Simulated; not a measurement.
Results of a calculation; reference values are marked as such.
All-electron atom: Db2+ in [Rn] 5f14 6d2 7s1 (the NIST ground configuration). Code: a radial shooting solver on a logarithmic mesh with Libxc functionals. Model: Dirac Kohn-Sham, PBEsol, spin-unpolarised, spherical densities, finite nucleus; open shells fill j = l - 1/2 first; Fermi nuclear charge, rms radius 5.96 fm (estimated from 0.836 A^(1/3) + 0.57 fm).

Unscreened Slater integrals over Kohn-Sham orbitals (cm^-1). Large and small components are both included. Empty in this configuration: 6d5/2.

\begin{tabular}{lr}
integral & value \\ \hline
F0(6d3/2,6d3/2) & 94562 \\
F2(6d3/2,6d3/2) & 49989 \\
F0(6d3/2,7s1/2) & 79312 \\
G2(6d3/2,7s1/2) & 29136 \\
F0(6d3/2,5f7/2) & 118300 \\
F2(6d3/2,5f7/2) & 35923 \\
G3(6d3/2,5f7/2) & 13369 \\
G5(6d3/2,5f7/2) & 10269 \\
F0(6d3/2,5f5/2) & 118710 \\
F2(6d3/2,5f5/2) & 34964 \\
G1(6d3/2,5f5/2) & 15372 \\
G3(6d3/2,5f5/2) & 12387 \\
F0(6d3/2,6d5/2) & 91693 \\
F2(6d3/2,6d5/2) & 48342 \\
G2(6d3/2,6d5/2) & 48168 \\
G4(6d3/2,6d5/2) & 31951 \\
F0(7s1/2,7s1/2) & 71427 \\
F0(7s1/2,5f7/2) & 90355 \\
G3(7s1/2,5f7/2) & 4660.8 \\
F0(7s1/2,5f5/2) & 90570 \\
G3(7s1/2,5f5/2) & 4440.5 \\
F0(7s1/2,6d5/2) & 77862 \\
G2(7s1/2,6d5/2) & 31561 \\
F0(5f7/2,5f7/2) & 218180 \\
F2(5f7/2,5f7/2) & 109060 \\
F4(5f7/2,5f7/2) & 71707 \\
F6(5f7/2,5f7/2) & 52870 \\
F0(5f7/2,5f5/2) & 221250 \\
F2(5f7/2,5f5/2) & 110630 \\
F4(5f7/2,5f5/2) & 72777 \\
G2(5f7/2,5f5/2) & 110390 \\
G4(5f7/2,5f5/2) & 72643 \\
G6(5f7/2,5f5/2) & 53585 \\
F0(5f7/2,6d5/2) & 112190 \\
F2(5f7/2,6d5/2) & 31947 \\
F4(5f7/2,6d5/2) & 15802 \\
G1(5f7/2,6d5/2) & 13631 \\
G3(5f7/2,6d5/2) & 11045 \\
G5(5f7/2,6d5/2) & 8552.5 \\
F0(5f5/2,5f5/2) & 224450 \\
F2(5f5/2,5f5/2) & 112370 \\
F4(5f5/2,5f5/2) & 73994 \\
F0(5f5/2,6d5/2) & 112540 \\
F2(5f5/2,6d5/2) & 31040 \\
F4(5f5/2,6d5/2) & 15105 \\
G1(5f5/2,6d5/2) & 12297 \\
G3(5f5/2,6d5/2) & 10197 \\
G5(5f5/2,6d5/2) & 7957.7 \\
F0(6d5/2,6d5/2) & 89115 \\
F2(6d5/2,6d5/2) & 47124 \\
F4(6d5/2,6d5/2) & 31235 \\
\end{tabular}

Time and hardware: the run behind this took 0.23 s on one thread (processor not recorded).
